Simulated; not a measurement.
Reactions of CH$_{3}$F$_{2}$InO, SMILES `C[O][In]([F])[F]`.

Program: an electronic-structure code. Geometries: PBE0-D4/def2-TZVP. ΔE: electronic, gas phase. CCSD(T)/CBS adds triple-zeta CCSD(T) − MP2 to the extrapolated MP2 energy (def2 sets, frozen cores). This one scheme is used for every species. Functionals use def2-TZVPP. B3LYP here is the variant with VWN-RPA as its local correlation; programs differ in this. Triplets are unrestricted, without spin–orbit coupling. def2 core potentials past Kr. For Ga, I, In outer-core shells are correlated without core-valence functions, which leaves a few kJ/mol of doubt a bond. Scalar relativity is left out up to krypton. Each species was taken in one conformer, which may not be the lowest. Close contacts that the SMILES don't draw, and that count in the energies: S···Ga 2.77 Å in `[F][GaH][CH2]S`.

```
                                                                             reaction  B3LYP-D4 (eV)  PBE0-D4 (eV)  CCSD/CBS(def2) (eV)
       `C[O][In]([F])[F]` + `[F][GaH][CH2]S` → `C[O][In]([F])[SH]` + `F[CH2][GaH][F]`           0.03          0.05                 0.11
                          `C[O][In]([F])[F]` → `[CH2]` (triplet) + `[OH][In]([F])[F]`           3.84          3.83                 3.74
                                           `C[O][In]([F])[F]` → `[OH][In]([F])[CH2]F`           0.61          0.56                 0.66
                                 `C[O][In]([F])[F]` + H₂S → `C[O][In]([F])[SH]` + H–F          -0.47         -0.58                -0.54
        `C[O][In]([F])[F]` + `CO[SiH](Cl)C#N` → `N#[C][In]([F])[F]` + `CO[SiH](Cl)OC`          -0.82         -0.85                -0.88
                                            `C[O][In]([F])[F]` → `O[CH2][In]([F])[F]`           0.18          0.13                 0.29
`C[O][In]([F])[F]` + `OB(O[SiH3])O[SiH3]` → `[F][In]([F])[O][SiH3]` + `COB(O)O[SiH3]`          -0.10         -0.14                -0.19
                                  `C[O][In]([F])[F]` + HI → `[F][In]([F])[I]` + CH₃OH          -1.32         -1.41                -1.38
              `C[O][In]([F])[F]` + `COC(N)(O)F` → `C[O][In]([NH2])[F]` + `COC(O)(F)F`           0.36          0.31                 0.33
                              `C[O][In]([F])[F]` + CH₃SH → `C[S][In]([F])[F]` + CH₃OH          -0.81         -0.88                -0.79
```

Question: Give the CCSD(T)/CBS values in the same order. (Estimate.)

Answer: The calculation gave: 0.15, 3.85, 0.66, -0.55, -0.84, 0.28, -0.18, -1.35, 0.34, -0.78 eV.

Largest T1 diagnostic: 0.018, for `[OH][In]([F])[F]`.

Wall-clock times of runs on species here (2 to 13 atoms): PBE0-D4/def2-TZVPP single point (24 runs), 0.15 to 14 s each on 2 to 4 threads, plus one NVIDIA H100 GPU for 3 of the runs; B3LYP-D4/def2-TZVPP single point (24 runs), 0.25 to 22 s each on 2 to 4 threads, plus one NVIDIA H100 GPU for 3 of the runs; CCSD(T)/def2-TZVPP single point (24 runs), 0.25 s to 5.4 min each on 2 to 4 threads, plus one NVIDIA H100 GPU for 5 of the runs; PBE0-D4/def2-TZVP vibrational analysis (19 runs), 1.2 s to 3 min each on 2 to 4 threads, plus one NVIDIA H100 GPU for 2 of the runs. They ran on various AMD EPYC, Arm Neoverse and Intel Xeon processors (where recorded). Some hosts and some GPUs were shared, so the times are rough. The program was a development build.
